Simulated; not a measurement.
The numbers below are computed, except where a source is named.
All-electron atom: neutral darmstadtium in [Rn] 5f14 6d8.5 7s1.5 (fractional occupations, a model configuration).

Level of theory: scalar-relativistic Kohn-Sham, LDA (Slater exchange, Perdew-Wang correlation), spin-unpolarised, spherical densities, finite nucleus; Fermi nuclear charge, rms radius 6.05 fm (estimated from 0.836 A^(1/3) + 0.57 fm) (a radial shooting solver on a logarithmic mesh with Libxc functionals).

Energy parts (eV):
| part | energy |
|---|---|
| total | -1215077.57 |
| kinetic | 1582359.95 |
| electron-nucleus | -3215977.21 |
| Hartree | 435912.70 |
| exchange-correlation | -17373.01 |

Orbitals (lengths in bohr, moments of r in powers of bohr):
orbital,occ.,eigenvalue (eV),<r>,<1/r>
1s,2,-182787.8,0.01016,178.3
2s,2,-36872.65,0.04265,42.13
2p,6,-28083.63,0.04256,30.60
3s,2,-9825.775,0.1111,15.09
3p,6,-7474.413,0.1202,11.96
3d,10,-5986.838,0.1107,10.80
4s,2,-2770.249,0.2372,6.605
4p,6,-2008.661,0.2649,5.421
4d,10,-1442.713,0.2735,4.856
4f,14,-908.6997,0.2602,4.502
5s,2,-700.5269,0.4696,3.125
5p,6,-447.7239,0.5418,2.570
5d,10,-243.5538,0.6137,2.188
5f,14,-56.6156,0.7520,1.730
6s,2,-119.2722,0.9739,1.398
6p,6,-53.6965,1.227,1.070
6d,8.5,-6.3928,1.919,0.6806
7s,1.5,-8.4818,2.626,0.4830

The highest occupied level is 6d at -6.393 eV. The electron density at the nucleus is 3.346e+07 e/bohr^3 (large components only).

Cost: the run behind this took 0.28 s of wall time on one thread (processor not recorded).
